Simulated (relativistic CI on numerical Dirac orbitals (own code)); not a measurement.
Sensitivity of the levels of Cm VI to α and to the nuclear radius

Computed by Dirac-Coulomb-Breit CI, orbitals from a KLI potential per configuration, valence Slater integrals scaled by 0.85, P86 correlation energy added to each configuration, derivatives by finite differences, QED left out (own radial code, finite nucleus).

Configuration list (outside the closed core [Xe] 4f14 5d10 6p6): 5f5 6s2, 5f4 6s2 7s, 5f3 6s2 7s2, 5f4 6s 7s2. The list is cut by size and lacks configurations that can hold low levels.

With x = (α/α₀)² − 1 an excitation energy changes as ω = ω₀ + qx; K = 2q/ω₀ is the relative enhancement. Terms are leading LS components, so labels can repeat. The field-shift factor is F = δν/δ⟨r²⟩ for the transition from the lowest level.

Lowest level 5f5 6s2 6H°_5/2.

| Level | ω₀ (cm⁻¹) | q (cm⁻¹) | K | F (GHz/fm²) |
| --- | --- | --- | --- | --- |
| 5f5 6s2 6H°_7/2 | 4960.6 | 6402 | 2.58 | 2.59 |
| 5f5 6s2 6H°_9/2 | 9257.6 | 10270 | 2.22 | 4.34 |
| 5f5 6s2 6F°_5/2 | 9716.2 | 3478 | 0.716 | 2.48 |
| 5f5 6s2 6F°_3/2 | 10015.9 | 5255 | 1.05 | 3.03 |
| 5f5 6s2 6F°_1/2 | 10655.9 | 6982 | 1.31 | 3.62 |
| 5f5 6s2 6H°_11/2 | 12755.7 | 11900 | 1.87 | 5.33 |
| 5f5 6s2 6F°_7/2 | 14122.3 | 8932 | 1.27 | 4.68 |
| 5f5 6s2 6H°_13/2 | 15528.8 | 11810 | 1.52 | 5.72 |
| 5f5 6s2 6H°_15/2 | 16578.2 | 6563 | 0.792 | 4.43 |
| 5f5 6s2 6F°_9/2 | 18185.0 | 11640 | 1.28 | 6.04 |
| 5f5 6s2 6F°_5/2 | 19670.0 | 9555 | 0.972 | 5.77 |
| 5f5 6s2 4M°_15/2 | 21190.9 | 10990 | 1.04 | 6.41 |
| 5f5 6s2 6F°_11/2 | 21812.6 | 12900 | 1.18 | 6.93 |

At this charge configurations can still be misplaced by up to about 7 % of their energy. Levels and lines within the n = 5 or 6 shells can be off by up to 10 % or somewhat more, and those that change n by about 2 %, since core polarisation is missing.
